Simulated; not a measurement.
Reactions of C$_{5}$H$_{12}$O, SMILES `CCCC(C)O`.

Calculated with an electronic-structure code (gas phase, PBE0-D4/def2-TZVP geometries, no zero-point term in ΔE). CCSD(T)/CBS is the MP2 limit (def2-TZVPP, def2-QZVPP) plus CCSD(T) − MP2 in def2-TZVPP, frozen cores. This one scheme is used for every species, atoms too. Functionals use def2-TZVPP. Open shells (•) are unrestricted, without spin–orbit coupling. Spin–orbit coupling would lower the free atoms: a little for C, O. Each species was taken in one conformer, which may not be the lowest.

```
                                            reaction  CCSD(T)/CBS(def2) (eV)
`CCCC(C)O` + `[OH][AlH2]` → `CC(O)[O][AlH2]` + `CCC`                    0.16
                     `CCCC(C)O` + H₂ → `CCCCC` + H₂O                   -0.94
 `CCCC(C)O` + `OC1(F)C=C1` → `COC1(F)C=C1` + `CCCCO`                    0.62
                             `CCCC(C)O` → `CCC(C)CO`                    0.11
             `CCCC(C)O` + `CCC` → `CCCC(C)CCC` + H₂O                   -0.38
                `CCCC(C)O` + CH₃OH → `CCCOC` + `CCO`                    0.45
                               `CCCC(C)O` → `CCCCOC`                    0.57
                   `CCCC(C)O` + H₂ → `CCC(C)O` + CH₄                       ?
                      `CCCC(C)O` → 5 C• + 12 H• + O•                       ?
                             `CCCC(C)O` → `CC(C)CCO`                       ?
```

Task: Fill in the missing values. (An estimate is asked.)

Result: Computed: `CCCC(C)O` + H₂ → `CCC(C)O` + CH₄: -0.71 eV; `CCCC(C)O` → 5 C• + 12 H• + O•: +73.61 eV; `CCCC(C)O` → `CC(C)CCO`: +0.10 eV.

Largest T1 diagnostic: 0.012, for `[OH][AlH2]`.

Wall-clock times of runs on species here (2 to 26 atoms): PBE0-D4/def2-TZVPP single point (19 runs), 0.05 to 5.5 s each on 2 to 6 threads, plus one NVIDIA H100 GPU for 6 of the runs; PBE0-D4/def2-TZVP vibrational analysis (12 runs), 0.15 s to 3.7 min each on 2 to 4 threads. They ran on various AMD EPYC, Arm Neoverse and Intel Xeon processors (where recorded). Some hosts and some GPUs were shared with other jobs. The program was a development build.
